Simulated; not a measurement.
Ideal-gas functions of CH2FNSi (`FC1=N[SiH2]1`) at 298.15 K and 1 bar, from a frequency run at PBE0-D4/def2-TZVP.

Molar mass 75.12 g/mol, point group Cs (symmetry number 1), electronic degeneracy 1, moments of inertia 24.202, 118.696, 136.736 u Å². Harmonic wavenumbers (cm⁻¹, unscaled): 372, 380, 546, 649, 668, 716, 751, 974, 1298, 1712, 2265, 2283.

Use S(trans) = R[1.5 ln M + 2.5 ln T − 1.1517]; rotational temperatures θ = 24.2544 K / I; S(rot) = R[ln(√π/σ · √(T³/θAθBθC)) + 1.5]; for each mode x = 1.438777 ν̃/T, S = R[x/(eˣ − 1) − ln(1 − e⁻ˣ)] and H = RT x/(eˣ − 1); 1 cm⁻¹ = 0.0119627 kJ/mol; R = 8.31446 J/(mol·K).

Question: By hand: the entropy, in J/(mol·K).

Answer: Translation 162.7. Rotation: θ = 1.0022, 0.2043, 0.1774 K, giving 102.1. Vibration, mode by mode: 4.48, 4.35, 2.31, 1.56, 1.45, 1.20, 1.05, 0.43, 0.12, 0.02, 0.00, 0.00, in all 17.0. Electronic 0.0. Sum 281.8 J/(mol·K).

Question: By hand: H − E and G − E in kJ/mol, counted from the electronic energy.

Answer: Zero-point energy ½ × 12614 × 0.0119627 = 75.4; thermal vibration 3.6; translation, rotation and pV give 4 RT = 9.9. H − E = 88.9 kJ/mol, and G − E = 88.9 − 298.15 × 281.8/1000 = 4.9 kJ/mol.

Vibration gives 6 % of the entropy.

Wall-clock times of runs on this molecule (6 atoms): PBE0-D4/def2-TZVP relaxation, 15 s; PBE0-D4/def2-TZVP vibrational analysis, 50 s. They ran on 2 threads of AMD EPYC 7R32. The hosts were shared, and the program was a development build.
